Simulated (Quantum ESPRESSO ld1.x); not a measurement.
Species: Po. Configuration: [Hg] 6p4. All-electron calculation, non-relativistic Kohn-Sham, BLYP, spin-unpolarised, spherical densities, point nucleus; relativity is left out, which matters for an element this heavy. Program: ld1.x of Quantum ESPRESSO 7.5.

Normalised radial functions P(r) = r R(r), r in bohr:

r              5d       6s
0.003231   0.0002   0.0508
0.003792   0.0003   0.0566
0.004415   0.0005   0.0622
0.005139   0.0007   0.0675
0.005983   0.0011   0.0723
0.007021   0.0018   0.0763
0.008174   0.0027   0.0786
0.009516   0.0042   0.0787
0.01108    0.0063   0.0758
0.0129     0.0094   0.0692
0.01513    0.0143   0.0573
0.01762    0.0211   0.0408
0.02051    0.0308   0.0188
0.02388    0.0443  -0.0081
0.02802    0.0639  -0.0403
0.03262    0.0890  -0.0720
0.03798    0.1213  -0.1007
0.04421    0.1613  -0.1212
0.05147    0.2085  -0.1277
0.0604     0.2633  -0.1132
0.07031    0.3148  -0.0761
0.08185    0.3572  -0.0178
0.09529    0.3792   0.0539
0.1118     0.3653   0.1271
0.1302     0.3039   0.1734
0.1516     0.1883   0.1766
0.1764     0.0224   0.1250
0.2054    -0.1742   0.0235
0.241     -0.3757  -0.1092
0.2806    -0.5137  -0.2158
0.3267    -0.5541  -0.2578
0.3803    -0.4680  -0.2069
0.4463    -0.2406  -0.0578
0.5195     0.0718   0.1320
0.6048     0.4198   0.3028
0.7041     0.7358   0.3890
0.8197     0.9607   0.3492
0.9619     1.0610   0.1710
1.12       1.0256  -0.0852
1.304      0.8926  -0.3604
1.518      0.7059  -0.5906
1.781      0.4992  -0.7364
2.073      0.3265  -0.7675
2.414      0.1935  -0.7060
2.81       0.1030  -0.5816
3.271      0.0487  -0.4316
3.839      0.0191  -0.2815
4.469      0.0067  -0.1677
5.203      0.0020  -0.0887
6.057      0.0005  -0.0410
7.108      0.0001  -0.0155
8.275      0.0000  -0.0051
9.633      0.0000  -0.0014

5d: eigenvalue -37.387 eV, 2 radial nodes at r = 0.180, 0.503 bohr, <r> = 1.16 bohr, 90 % of the charge inside 1.72 bohr. 6s: eigenvalue -13.053 eV, 5 radial nodes at r = 0.0229, 0.0851, 0.212, 0.468, 1.07 bohr, <r> = 2.32 bohr, 90 % of the charge inside 3.38 bohr.

Run time: the run behind this needed 0.65 s on one thread of Intel Xeon at 2.6 GHz. The host was shared with other jobs.
